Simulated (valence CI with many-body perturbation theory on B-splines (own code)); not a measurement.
## Energy levels of No⁹⁶⁺

Calculated by configuration interaction combined with many-body perturbation theory (CI+MBPT): four valence electrons over a frozen Dirac-Fock core [He], a basis of 11 s, 11 p, 10 d, 8 f, 5 g, 2 h functions for each j, with the one-electron correlation potential Σ1, the two-electron term Σ2, the three-electron term Σ3, Breit, model QED; selected CI, second order for the rest, scaled by the run's own slope (own B-spline code, finite nucleus).

The last digits are not significant, and no measured levels were compared; by estimate large intervals hold to a few tenths of a per cent, small ones and those within an open d or f shell to about a per cent. Among the levels kept, up to 1000 cm⁻¹ of a level comes from second order outside the variational space, and about a tenth of that is noise between levels of different J, which matters for small intervals.

Levels 46 to 90 of 164, with energies above the lowest level, (2s^2 2p1/2^2) J=0. "Leading %" is the weight of the configuration and term that name the level; weights of strongly mixed levels are sums over their largest components and can fall short, so below about 35 % the name and the second component can differ from the true leading terms, or belong to a minority configuration. In the jj column 3d3/2^4 stands for four electrons in 3d with j = 3/2. Lifetimes count E1, E2, E3, M1 and M2 decay at the calculated energies, and are blank where another channel may lead or the interval is too uncertain; long ones can be off by a factor of two.

```
No.  Configuration  Term  J  E (× 10³ cm⁻¹)  Leading %      g  Lifetime                    Leading jj
 46      2s 2p2 3s    3D  3          246340         66  1.369   1.11 fs     2s 2p1/2 2p3/2 3s (100 %)
 47      2s 2p2 3s    3P  1          246420         62  1.503    573 as      2s 2p1/2 2p3/2 3s (99 %)
 48      2s 2p2 3s    3D  2          246720         38  1.157    590 as     2s 2p1/2 2p3/2 3s (100 %)
 49      2s 2p2 3p   5P°  1          247270         39  1.814   1.12 fs  2s 2p1/2 2p3/2 3p1/2 (100 %)
 50      2s 2p2 3p   5D°  2          247350         44  1.278    639 as  2s 2p1/2 2p3/2 3p1/2 (100 %)
 51      2s 2p2 3s    3D  1          247480         50  0.755    467 as     2s 2p1/2 2p3/2 3s (100 %)
 52      2s 2p2 3s    3P  0          247500        100           455 as     2s 2p1/2 2p3/2 3s (100 %)
 53      2s 2p2 3p   3D°  3          247560         32  1.147    437 as  2s 2p1/2 2p3/2 3p1/2 (100 %)
 54      2s 2p2 3s    1D  2          247630         41  1.156    829 as     2s 2p1/2 2p3/2 3s (100 %)
 55      2s 2p2 3s    3P  1          247650         76  1.522    911 as     2s 2p1/2 2p3/2 3s (100 %)
 56      2s 2p2 3p   3P°  2          248260         44  1.391    557 as  2s 2p1/2 2p3/2 3p1/2 (100 %)
 57      2s 2p2 3p   3D°  1          248610         58  0.862    394 as  2s 2p1/2 2p3/2 3p1/2 (100 %)
 58      2s 2p2 3p   3F°  2          248610         43  0.885    627 as  2s 2p1/2 2p3/2 3p1/2 (100 %)
 59      2s 2p2 3p   3P°  0          248620         50           362 as  2s 2p1/2 2p3/2 3p1/2 (100 %)
 60      2s 2p2 3p   1P°  1          249390         29  1.102    499 as   2s 2p1/2 2p3/2 3p1/2 (99 %)
 61      2s2 2p 4s   3P°  0          251590        100          1.23 fs         2s^2 2p1/2 4s (100 %)
 62      2s2 2p 4s   3P°  1          251610         66  1.266   1.10 fs          2s^2 2p1/2 4s (99 %)
 63         2p3 3s   3P°  2          251640         49  1.440   1.05 fs       2p1/2^2 2p3/2 3s (99 %)
 64         2p3 3s   1P°  1          251760         33  1.093    547 as       2p1/2^2 2p3/2 3s (98 %)
 65      2s2 2p 4p    3D  1          252070         74  0.599   1.90 fs      2s^2 2p1/2 4p1/2 (100 %)
 66      2s2 2p 4p    3P  0          252290         67          1.94 fs      2s^2 2p1/2 4p1/2 (100 %)
 67         2p3 3p    3D  2          252770         26  1.106    263 as    2p1/2^2 2p3/2 3p1/2 (99 %)
 68         2p3 3p    3P  1          252780         33  1.425    259 as    2p1/2^2 2p3/2 3p1/2 (99 %)
 69      2s 2p2 4s    5P  1          255550         38  1.947   1.17 fs         2s 2p1/2^2 4s (100 %)
 70      2s 2p2 4s    3P  0          255710         67          1.14 fs         2s 2p1/2^2 4s (100 %)
 71      2s 2p2 4p   3P°  0          256040         55          1.86 fs      2s 2p1/2^2 4p1/2 (100 %)
 72      2s 2p2 4p   3P°  1          256060         33  1.281    686 as      2s 2p1/2^2 4p1/2 (100 %)
 73      2s2 2p 4p    3P  1          258820         50  1.507   5.35 fs      2s^2 2p1/2 4p3/2 (100 %)
 74      2s2 2p 4p    3D  2          258830         50  1.127   5.27 fs      2s^2 2p1/2 4p3/2 (100 %)
 75      2s2 2p 4d   3F°  2          259130         75  0.725   1.21 fs      2s^2 2p1/2 4d3/2 (100 %)
 76      2s2 2p 4d   3D°  1          259220         50  0.838    258 as      2s^2 2p1/2 4d3/2 (100 %)
 77      2s2 2p 3p    3D  3          260600         99  1.282   11.0 fs       2s^2 2p3/2 3p3/2 (99 %)
 78      2s2 2p 3p    1P  1          260620         55  1.286   11.4 fs       2s^2 2p3/2 3p3/2 (99 %)
 79      2s2 2p 4d   3F°  3          260710         44  1.079    524 as       2s^2 2p1/2 4d5/2 (99 %)
 80      2s2 2p 4d   3P°  2          260710         48  1.289    405 as      2s^2 2p1/2 4d5/2 (100 %)
 81      2s2 2p 4f    3G  3          260850         73  0.793    790 as      2s^2 2p1/2 4f5/2 (100 %)
 82      2s2 2p 4f    3F  2          260860         44  0.893    767 as       2s^2 2p1/2 4f5/2 (98 %)
 83      2s2 2p 3p    3P  2          261000         65  1.275   9.05 fs       2s^2 2p3/2 3p3/2 (98 %)
 84      2s2 2p 3p    1S  0          261360         66          9.24 fs       2s^2 2p3/2 3p3/2 (99 %)
 85      2s2 2p 4f    3G  4          261570         42  1.056    804 as      2s^2 2p1/2 4f7/2 (100 %)
 86      2s2 2p 4f    3D  3          261570         54  1.199    803 as      2s^2 2p1/2 4f7/2 (100 %)
 87      2s2 2p 3d   3D°  2          261680         52  1.009    140 as       2s^2 2p3/2 3d3/2 (99 %)
 88      2s2 2p 3d   3F°  3          261770         53  1.022    139 as       2s^2 2p3/2 3d3/2 (98 %)
 89      2s2 2p 3d   3P°  1          261830         54  1.023    125 as       2s^2 2p3/2 3d3/2 (99 %)
 90      2s2 2p 3d   3P°  0          261940         99           157 as       2s^2 2p3/2 3d3/2 (99 %)
```

Time and hardware: the calculation behind this took 1.7 min of wall time on one thread of Arm Neoverse V1. The host was shared with other jobs, which can slow a run.
